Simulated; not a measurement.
Values are calculated unless marked as measured or tabulated.
Pa II, configuration [Rn] 5f2 7s2 (the NIST ground configuration).

Code: a radial shooting solver on a logarithmic mesh with Libxc functionals. Model: Dirac Kohn-Sham, PBE, spin-unpolarised, spherical densities, point nucleus; open shells are shared between the two j in proportion to 2j + 1.

Energy parts (eV):
part                       energy
total                  -742920.06
kinetic                 906409.12
electron-nucleus      -1913597.60
Hartree                 277028.19
exchange-correlation    -12759.76

Orbitals (lengths in bohr, moments of r in powers of bohr):
| orbital | occ. | eigenvalue (eV) | <r> | small-component weight |
|---|---|---|---|---|
| 1s1/2 | 2 | -112801.1 | 0.01386 | 1.24e-01 |
| 2s1/2 | 2 | -20983.69 | 0.05744 | 2.93e-02 |
| 2p1/2 | 2 | -20221.45 | 0.04660 | 2.94e-02 |
| 2p3/2 | 4 | -16593.85 | 0.05670 | 2.49e-02 |
| 3s1/2 | 2 | -5281.248 | 0.1495 | 1.00e-02 |
| 3p1/2 | 2 | -4936.139 | 0.1406 | 9.97e-03 |
| 3p3/2 | 4 | -4102.715 | 0.1588 | 8.66e-03 |
| 3d3/2 | 4 | -3556.332 | 0.1370 | 8.56e-03 |
| 3d5/2 | 6 | -3386.371 | 0.1424 | 8.23e-03 |
| 4s1/2 | 2 | -1340.636 | 0.3256 | 3.62e-03 |
| 4p1/2 | 2 | -1185.906 | 0.3242 | 3.51e-03 |
| 4p3/2 | 4 | -969.8807 | 0.3605 | 3.01e-03 |
| 4d3/2 | 4 | -723.4663 | 0.3579 | 2.80e-03 |
| 4d5/2 | 6 | -683.6436 | 0.3688 | 2.68e-03 |
| 4f5/2 | 6 | -360.1485 | 0.3597 | 2.34e-03 |
| 4f7/2 | 8 | -349.8840 | 0.3651 | 2.29e-03 |
| 5s1/2 | 2 | -300.4746 | 0.6826 | 1.14e-03 |
| 5p1/2 | 2 | -241.1071 | 0.7117 | 1.05e-03 |
| 5p3/2 | 4 | -190.8741 | 0.7910 | 8.81e-04 |
| 5d3/2 | 4 | -104.2796 | 0.8916 | 6.91e-04 |
| 5d5/2 | 6 | -96.8789 | 0.9201 | 6.54e-04 |
| 6s1/2 | 2 | -52.6973 | 1.510 | 2.77e-04 |
| 6p1/2 | 2 | -35.7042 | 1.689 | 2.20e-04 |
| 6p3/2 | 4 | -27.4442 | 1.918 | 1.71e-04 |
| 5f5/2 | 0.857143 | -9.7819 | 1.535 | 2.67e-04 |
| 7s1/2 | 2 | -9.7338 | 3.763 | 4.52e-05 |
| 5f7/2 | 1.14286 | -9.0620 | 1.583 | 2.54e-04 |

The highest occupied level is 5f7/2 at -9.062 eV. For comparison, the ionisation energy in NIST's Atomic Spectra Database is 11.9 eV (semi-empirical). In exact Kohn-Sham theory the highest level is minus the ionisation energy, but local and semilocal functionals leave it too shallow, through self-interaction and a potential that decays too fast; potentials with the right tail come closer. The density falls to 0.001 e/bohr^3 at r = 5.03 bohr.

Beside tabulated values, note that spin-unpolarised runs miss the spin-polarisation part of the exchange energy of open shells.

The calculation behind this needed 0.21 s on one thread (processor not recorded).
